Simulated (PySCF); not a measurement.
Constitutional and geometric isomers with formula CH6Si3. Isolated molecules, 0 K electronic values unless said otherwise. One relaxed conformer stands for each flexible species; it need not be the lowest. Strings in code marks are SMILES.

Calculation: PySCF 2.14.0 with PBE-D3(BJ)/def2-TZVP // PBE0-D3(BJ)/def2-TZVP. Delta-SCF ions had no search for a lower state. Excitations are Tamm–Dancoff values on a coarser integration grid. The basis has no diffuse functions, so Rydberg states are missing or too high.

```tsv
species	S1 excitation (TDA) (eV)	vertical ionisation energy (Delta-SCF) (eV)	HOMO–LUMO gap (eV)	LUMO (eV)	dipole moment (D)	S1 oscillator strength
`C1=[SiH][SiH2][SiH2]1`	4.07	8.64	3.42	…	0.97	0.001
`C[SiH]1[SiH]=[SiH]1`	3.72	7.77	2.81	-2.40	0.72	0.044
`[SiH2]=C1[SiH2][SiH2]1`	2.90	8.38	…	-2.88	1.61	…
`[SiH2]=[SiH]C=[SiH2]` (Si–C–Si–Si torsion 48°)	2.45	…	1.75	-3.02	–	…
```

Task: Some entries are withheld; supply them.

Result: 
- `C1=[SiH][SiH2][SiH2]1`, LUMO (eV): -2.55
- `[SiH2]=C1[SiH2][SiH2]1`, HOMO–LUMO gap (eV): 2.82
- `[SiH2]=C1[SiH2][SiH2]1`, S1 oscillator strength: 0.002
- `[SiH2]=[SiH]C=[SiH2]` (Si–C–Si–Si torsion 48°), vertical ionisation energy (Delta-SCF) (eV): 7.18
- `[SiH2]=[SiH]C=[SiH2]` (Si–C–Si–Si torsion 48°), S1 oscillator strength: 0.114
